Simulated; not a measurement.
F2Sc (SMILES [F][Sc+][F]), charge +1, singlet, at a GFN2-xTB geometry (such geometries of metal compounds can be far from the true shape) (the multiplicity is a formal guess); the program with B3LYP/6-31G.

This input is right and runs as meant.

Here is a job for the program.
Input:
```yaml
crystal:
  periodic: [false, false, false]
  atoms:
    - {symbol: Sc, position_ang: [0.28637598, 0.13181402, 0.09608983]}
    - {symbol: F, position_ang: [-0.53787985, 1.05786481, -1.16690985]}
    - {symbol: F, position_ang: [-0.13033078, -1.36543086, 0.94270025]}
basis:
  gaussian:
    orbitals: 6-31G
hamiltonian:
  xc: b3lyp
total_charge: 1
```

It converges to -960.19431 Eh.

Edit:
Input:
```diff
   gaussian:
-    orbitals: 6-31G
+  orbitals: 6-31G
 hamiltonian:
```

Problem. What happens when this is run?

Solution. The block under gaussian lost its indent. The program stops before any SCF cycle: `Error: YAML parse error: error: line 8 column 11: 'gaussian:' is empty; name the basis at 'orbitals', or remove the key`.

Edit:
```diff
-    - {symbol: F, position_ang: [-0.53787985, 1.05786481, -1.16690985]}
+    - {symbol: F, position_ang: [0.03909923, 0.40962926, -0.28281007]}
```

Problem. What does the program do after this edit?

Solution. Two atoms were placed far too close. The run ends without an error, but with the wrong result: -944.00399 Eh against -960.19431 Eh for the correct input (16.19 Eh).

Edit:
```diff
   xc: b3lyp
-total_charge: 1
+total_charge: 2
```

Problem. What happens when this is run?

Solution. The charge was typed as 2. The run ends without an error, but with the wrong result: -959.44771 Eh against -960.19431 Eh for the correct input (468.5 kcal/mol). Signs: <S^2> 0.75 in place of 0.00.

Edit:
Input:
```diff
   atoms:
-    - {symbol: Sc, position_ang: [0.28637598, 0.13181402, 0.09608983]}
-    - {symbol: F, position_ang: [-0.53787985, 1.05786481, -1.16690985]}
-    - {symbol: F, position_ang: [-0.13033078, -1.36543086, 0.94270025]}
+    - {symbol: Sc, position_ang: [0.54117217, 0.24909240, 0.18158346]}
+    - {symbol: F, position_ang: [-1.01644560, 1.99907477, -2.20514003]}
+    - {symbol: F, position_ang: [-0.24628948, -2.58029037, 1.78144529]}
 basis:
```

Problem. What does the program do after this edit?

Solution. Coordinates in bohr were typed under position_ang. The run ends without an error, but with the wrong result: -959.74499 Eh against -960.19431 Eh for the correct input (282.0 kcal/mol).
